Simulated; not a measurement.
Reaction (formal exchange of groups at a Zn–O bond): `[BH2][Zn][OH]` + `CCCC(C)CC` → `[BH2][Zn][CH2]C` + `CCCC(C)O`

Gas-phase electronic energies from the program, PBE0-D4/def2-TZVP geometries. CCSD(T)/CBS is the MP2 limit (def2-TZVPP, def2-QZVPP) plus CCSD(T) − MP2 in def2-TZVPP, frozen cores. DFT in def2-TZVPP. B3LYP here is the variant with VWN-RPA as its local correlation; programs differ in this. Scalar relativity is left out up to krypton. Each species was taken in one conformer, which may not be the lowest.

| level | ΔE (kJ/mol) | difference from CCSD(T)/CBS |
| --- | --- | --- |
| PBE-D4 | 118.9 | -9.7 |
| PBE0-D4 | 118.1 | -10.5 |
| B3LYP-D4 | 121.9 | -6.7 |
| ωB97X-V | 121.8 | -6.8 |
| B2PLYP | 123.1 | -5.5 |
| r2SCAN | 122.6 | -6.0 |
| HF/def2-TZVPP | 116.4 | -12.2 |
| MP2/def2-TZVPP | 132.5 | 3.9 |
| CCSD/def2-TZVPP | 123.6 | -5.0 |
| CCSD(T)/def2-TZVPP | 124.0 | -4.6 |
| HF/def2-QZVPP | 119.8 | -8.8 |
| MP2/def2-QZVPP | 136.4 | 7.8 |
| SCS-MP2/def2-QZVPP | 132.6 | 4.0 |
| HF/CBS(def2) | 120.3 | -8.3 |
| MP2/CBS(def2) | 137.2 | 8.6 |
| CCSD/CBS(def2) | 128.2 | -0.4 |
| CCSD(T)/CBS | 128.6 | 0 |

Largest T1 diagnostic among the species: 0.017.

In def2-TZVPP, CCSD(T) changes the Hartree–Fock value by +7.6 kJ/mol (the triples alone add +0.4 kJ/mol) and MP2 changes it by +16.1 kJ/mol. The D4 term adds +6.6 kJ/mol with B3LYP and +4.1 kJ/mol with PBE0; it sums over pairs of atoms, weighted by their polarisabilities, and B3LYP, whose exchange is more repulsive, gets the larger term.

CCSD(T)/CBS has its own doubt, a few kJ/mol, so smaller differences from it don't rank the levels.

Wall times of runs on species here (6 to 23 atoms): PBE-D4/def2-TZVPP single point (4 runs), 2 to 2.4 s each on 2 to 4 threads, plus one NVIDIA H100 GPU for 2 of the runs; PBE0-D4/def2-TZVP vibrational analysis, 62 s on 2 threads. They ran on various AMD EPYC and Arm Neoverse processors (where recorded). Some hosts and some GPUs were shared, and the program was a development build.
